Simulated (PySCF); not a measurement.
# Electron correlation in Rn (radon, neutral)

[Xe] 4f14 5d10 6s2 6p5 6d1, one real determinant (an excited configuration). Computed with PySCF 2.14 in aug-cc-pwCVTZ-DK3 (11s10p8d5f1g, 125 functions), with scalar relativity by spin-free X2C-1e. Frozen: [Xe] 4f14 5d10; 8 electrons correlated.

MP2 pair energies summed by pair of shells (mhartree):

```json
{"pair": "6p-6p", "energy": "-62.55", "share (%)": "51.9"}
{"pair": "6s-6p", "energy": "-34.56", "share (%)": "28.7"}
{"pair": "6p-6d", "energy": "-14.55", "share (%)": "12.1"}
{"pair": "6s-6s", "energy": "-6.35", "share (%)": "5.3"}
{"pair": "6s-6d", "energy": "-2.57", "share (%)": "2.1"}
```

Total MP2 correlation energy: -120.58 mhartree.

Same-spin part -29.72 and opposite-spin part -90.86 mhartree; SCS-MP2 scales them by 1/3 and 6/5 to -118.94 mhartree.

The reference is one real determinant that mixes LS terms of this configuration.
